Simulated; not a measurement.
# Abstraction of H: C2H8Ge + SiH(CH2)(OH)2 → C2H7Ge + SiH(CH3)(OH)2

Species: C2H8Ge (ethylgermane) `C[CH2][GeH3]`, singlet; SiH(CH2)(OH)2, doublet; C2H7Ge `[CH2][CH2][GeH3]`, doublet; SiH(CH3)(OH)2, singlet. A radical takes H: the energy is the difference in strength between two C–H bonds in different surroundings.

Shapes, held fixed at every level: PBE0-D4/def2-TZVP. Flexible molecules stand in one conformer, not always the lowest. Programs: an electronic-structure code. Electronic energies: no zero-point or thermal term.

```tsv
level	kind	ΔE (kJ/mol)	less CCSD(T)/def2-TZVPP	core time (sum over the molecules)
HF/def2-TZVPP	Hartree–Fock	-4.2	+9.2	–
PBE-D4/def2-TZVPP	GGA	-23.3	-9.9	28 s
B3LYP-D4/def2-TZVPP	global hybrid	-18.9	-5.5	45 s
PBE0-D4/def2-TZVPP	global hybrid	-19.0	-5.6	34 s
B2PLYP/def2-TZVPP	double hybrid	-16.8	-3.4	62 s
MP2/def2-TZVPP	perturbation theory	-13.7	-0.3	–
CCSD(T)/def2-TZVPP	coupled cluster or CI	-13.4	0.0	13 min
```

The highest level, CCSD(T)/def2-TZVPP, gives ΔE = -13.4 kJ/mol; the levels span -23.3 to -4.2. The column of differences is taken from that level and isn't an error. No measured value is set beside it here. Open shells run unrestricted unless RO is named. Relativity is left out for Ge unless named. Correlated rows may include outer-core shells of Ge, which these sets cover unevenly. Core time is wall time times threads, on shared x86 and Arm servers, and rough.

Time and hardware: 23 timed runs behind this (inputs of 9 to 11 atoms) needed 1.8 s to 2.9 min of wall time each (median 4.3 s), on 2 to 4 threads of AMD EPYC 7R13 or Arm Neoverse V2 (where recorded), plus one NVIDIA H100 GPU for one of the runs. Some hosts and some GPUs were shared, so the times are rough. The program was a development build.
